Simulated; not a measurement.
Reaction (formal exchange of groups at the Si–Si bond): `[SiH3][Si]1([SiH3])BC1` + `NC(N)(F)F` → `[SiH3][SiH]1BC1` + `NC(F)(F)N[SiH3]`

Computed with an electronic-structure code on PBE0-D4/def2-TZVP structures; ΔE is electronic, products minus reactants. CCSD(T)/CBS is the MP2 limit (def2-TZVPP, def2-QZVPP) plus CCSD(T) − MP2 in def2-TZVPP, frozen cores. DFT in def2-TZVPP. One conformer a species, not always the lowest.

CCSD(T)/CBS gives -0.30 eV.

Task: Another level gave -0.32 eV. Which?
A. r2SCAN/def2-TZVPP
B. SCS-MP2/def2-TZVPP
C. PBE0-D4/def2-TZVPP
D. B2PLYP/def2-TZVPP

Result: D. B2PLYP -0.32, SCS-MP2/def2-TZVPP -0.37, r2SCAN -0.23, PBE0-D4 -0.16 eV.

Largest T1 diagnostic among the species: 0.015.

From PBE to PBE0 (25 % exact exchange), in def2-TZVPP and without D4, ΔE moves by −0.05 eV. In def2-TZVPP, CCSD(T) changes the Hartree–Fock value by +0.15 eV (the triples alone add +0.03 eV) and MP2 changes it by +0.11 eV.

CCSD(T)/CBS has its own doubt, a few kJ/mol and more with outer-core shells, so smaller differences from it don't rank the levels.

Wall-clock times of runs on species here (9 to 14 atoms): PBE0-D4/def2-TZVPP single point (4 runs), 1.2 to 9.6 s each; CCSD(T)/def2-TZVPP single point (4 runs), 93 s to 7.5 min each. They ran on 2 to 4 threads of various AMD EPYC, Arm Neoverse and Intel Xeon processors. The hosts were shared, and the program was a development build.
